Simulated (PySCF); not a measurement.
# Computed vibrations of Pm(CH3)3

Pm(CH3)3 (singlet in the valence; each metal's 4f electrons, 4 of them, lie in its core potential, out of spins and levels). PySCF 2.14.0, RKS PBE0, Pm lcecp-1-SVP with ECP50, C def2-SVP, H def2-SVP; non-relativistic Hamiltonian with scalar-relativistic core potentials where named; density fitting; no spin-orbit coupling. Central differences of gradients.

```xyz
13

Pm    0.0000    0.0000    0.0000
C     2.4525   -0.0188    0.0000
H     2.8756    0.5124   -0.8784
H     2.8756    0.5124    0.8784
H     2.9184   -1.0239    0.0000
C    -1.2100    2.1333    0.0000
H    -1.8815    2.2342   -0.8784
H    -1.8815    2.2342    0.8784
H    -0.5724    3.0394    0.0000
C    -1.2425   -2.1146    0.0000
H    -0.9941   -2.7465   -0.8784
H    -0.9941   -2.7465    0.8784
H    -2.3460   -2.0154    0.0000
```

Run from Python with OMP_NUM_THREADS=2. Where DIIS fails, smearing, a level shift and second-order steps follow.
It took 100 s on 2 threads of Arm Neoverse V1 (shared host).

Question: What are the harmonic wavenumbers and infrared intensities?

Answer: Modes are labelled in C3h; negative numbers are unstable modes, those under 60 cm⁻¹ near the noise; a finer grid moves soft modes by up to 10 cm⁻¹.
```
cm⁻¹  km/mol  symmetry
 -94       –       a''
 -40       –       e''
 -40       –       e''
 -33       –       a''
 100     0.7        e'
 100     0.7        e'
 311   124.2       a''
 318     0.0       e''
 318     0.0       e''
 336     0.0        a'
 381    71.8        e'
 381    71.8        e'
 412     0.0        a'
 490    91.1        e'
 490    91.1        e'
1146    18.0        e'
1146    18.0        e'
1149     0.0        a'
1404     4.2        e'
1404     4.2        e'
1404     0.0        a'
1407     3.3       a''
1409     0.0       e''
1409     0.0       e''
2980    13.3        e'
2980    13.3        e'
2982     0.0        a'
3061     0.0       e''
3061     0.0       e''
3062    88.9       a''
3083     0.0        a'
3084    33.2        e'
3084    33.2        e'
```

Question: Is this a minimum?

Answer: No: 4 unstable; the lowest moves the atoms so:
```
Pm   0.00  0.00 -0.06
C    0.00  0.00  0.18
H    0.00 -0.23  0.03
H    0.00  0.23  0.03
H    0.00  0.00  0.43
C    0.00  0.00  0.18
H    0.20  0.12  0.03
H   -0.20 -0.12  0.03
H    0.00  0.00  0.43
C    0.00  0.00  0.18
H   -0.20  0.12  0.03
H    0.20 -0.12  0.03
H    0.00  0.00  0.43
```

An lcecp potential fixes the number of 4f electrons, so in runs with it no electron can move into or out of that shell.
